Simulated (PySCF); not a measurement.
VOF3, SMILES [O]=[V]([F])([F])[F], multiplicity 1. Heavy atoms are numbered as in [V:1](=[O:2])([F:3])([F:4])[F:5].

Geometry: B3LYP-D3(BJ)/def2-SVP. The spin state was assumed, not searched.

Method: PySCF with PBE0/def2-TZVP.

Atomic charges (e), one atom of each kind:

```tsv
atom	Löwdin	Mulliken	IAO	meta-Löwdin
V1	0.57	1.64	___	1.61
O2	-0.11	-0.41	___	-0.34
F3	-0.15	-0.41	___	-0.42
```

Q: Some entries are withheld; supply them. (The exact figures need the calculation; the answer reports its results.)

A: 
- V1, IAO: 1.68
- O2, IAO: -0.38
- F3, IAO: -0.43
